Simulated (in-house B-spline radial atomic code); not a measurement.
Radial electron density of Bk+, [Rn] 5f9 7s1. All numbers are computed (scalar-relativistic (X2C) CAM-B3LYP, spin-polarised, spherical fractional occupations, exact exchange averaged over the configuration; Fermi nucleus of rms radius 5.81532 fm) with a B-spline radial code for spherical atoms, not measured.

One-electron X2C: radii and densities carry no picture-change correction, so inner-shell <1/r> comes out high (for 1s by about 2 % at Z = 33, 5 % at 54, 10 % at 75, 30 % at 118) and <r> low.

Columns: r (bohr), 4πr²n(r) (electrons per bohr), bar.

```
0.000206    8.863 ##
0.000261    11.79 ###
 0.00033    15.48 ####
0.000417    20.14 #####
0.000527    26.01 ######
0.000666    33.32 ########
0.000842    42.36 ##########
 0.00107    53.58 ############
 0.00135    66.51 ###############
  0.0017    81.24 ###################
 0.00215    97.82 ######################
 0.00272    115.1 ##########################
 0.00344    131.7 ##############################
 0.00435    145.3 #################################
  0.0055    153.6 ###################################
 0.00696    154.4 ###################################
  0.0088    147.4 ##################################
  0.0111    135.4 ###############################
  0.0141    125.1 #############################
  0.0178    126.2 #############################
  0.0225    144.2 #################################
  0.0284    172.7 #######################################
  0.0359    192.9 ############################################
  0.0454    186.6 ###########################################
  0.0575    161.4 #####################################
  0.0727    152.8 ###################################
  0.0919    175.4 ########################################
   0.116    186.9 ###########################################
   0.147    151.5 ###################################
   0.186    118.6 ###########################
   0.235    131.5 ##############################
   0.297    133.4 ##############################
   0.375    88.88 ####################
   0.475    52.54 ############
     0.6    46.69 ###########
   0.759    39.53 #########
   0.959    26.31 ######
    1.21    17.29 ####
    1.53    11.16 ###
    1.94    5.804 #
    2.45    2.394 #
     3.1   0.9225 
    3.92   0.3989 
    4.96   0.1529 
    6.27  0.03792 
    7.92 0.004997 
      10 0.0002939 
    12.7 5.607e-06
```

On this grid the curve has 4 maxima, near 0.00696, 0.0359, 0.116, 0.297 bohr.

The 7s up radial function P(r) = rR(r), positive near the nucleus:

```json
{"r (bohr)": "0.000206", "P": "0.01578"}
{"r (bohr)": "0.00033", "P": "0.02082"}
{"r (bohr)": "0.000527", "P": "0.0269"}
{"r (bohr)": "0.000842", "P": "0.03414"}
{"r (bohr)": "0.00135", "P": "0.0423"}
{"r (bohr)": "0.00215", "P": "0.05019"}
{"r (bohr)": "0.00344", "P": "0.05556"}
{"r (bohr)": "0.0055", "P": "0.05358"}
{"r (bohr)": "0.0088", "P": "0.0371"}
{"r (bohr)": "0.0178", "P": "-0.02442"}
{"r (bohr)": "0.0284", "P": "-0.06646"}
{"r (bohr)": "0.0454", "P": "-0.04821"}
{"r (bohr)": "0.0727", "P": "0.05376"}
{"r (bohr)": "0.116", "P": "0.08214"}
{"r (bohr)": "0.186", "P": "-0.09073"}
{"r (bohr)": "0.297", "P": "-0.05765"}
{"r (bohr)": "0.475", "P": "0.1873"}
{"r (bohr)": "0.759", "P": "-0.09597"}
{"r (bohr)": "1.21", "P": "-0.2622"}
{"r (bohr)": "1.94", "P": "0.2557"}
{"r (bohr)": "3.1", "P": "0.6116"}
{"r (bohr)": "4.96", "P": "0.3741"}
{"r (bohr)": "7.92", "P": "0.07012"}
{"r (bohr)": "12.7", "P": "0.002361"}
```

Cost: the calculation behind this took 13 s of wall time on one thread (processor not recorded).
